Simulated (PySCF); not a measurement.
A GIAO shielding run with PySCF 2.14 (density fitting, non-relativistic, gas phase) on SMILES F/C=C\[SiH2]O[SiH3], C2H7FOSi2:

```
$ OMP_NUM_THREADS=1 python probes_run.py task.json out

{"job": {"kind": "nmr", "xc": "PBE0", "basis": "pcSseg-1", "pop": false}, "charge": 0, "multiplicity": 1}
F      3.114723     0.573413     0.785528
C      2.685489     0.177757    -0.412280
C      1.446236    -0.265815    -0.600961
Si     0.168699    -0.382959     0.756114
O     -1.324993    -0.562222     0.054460
Si    -2.556075     0.200115    -0.748206
H      3.468786     0.268987    -1.172895
H      1.196708    -0.579706    -1.619654
H      0.408860    -1.578513     1.612342
H      0.197586     0.848173     1.600794
H     -2.773118    -0.469967    -2.063684
H     -3.808416     0.115508     0.057517
H     -2.218783     1.638614    -0.981994
```

Hardware: 1 thread of an Arm Neoverse V1, shared host.

Q: How large is the calculation?

A: 64 electrons, 151 basis functions and 832 auxiliary functions.

Q: How long does it take, and how much memory does it need?

A: 14 s of wall time, with 14 SCF cycles and 5 response iterations; peak memory 0.89 GiB. Times on a shared host scatter by some tens of per cent.

Q: And these other runs on the same molecule and hardware: GIAO shielding at B3LYP/pcSseg-1; GIAO shielding at B97-D/pcSseg-1; GIAO shielding at BLYP/pcSseg-1; GIAO shielding at BP86/pcSseg-1; GIAO shielding at HF/pcSseg-1; GIAO shielding at KT2/pcSseg-1?

A: B3LYP/pcSseg-1: 151 functions, 15 s; B97-D/pcSseg-1: 151 functions, 21 s; BLYP/pcSseg-1: 151 functions, 21 s; BP86/pcSseg-1: 151 functions, 21 s; HF/pcSseg-1: 151 functions, 6.7 s; KT2/pcSseg-1: 151 functions, 22 s.
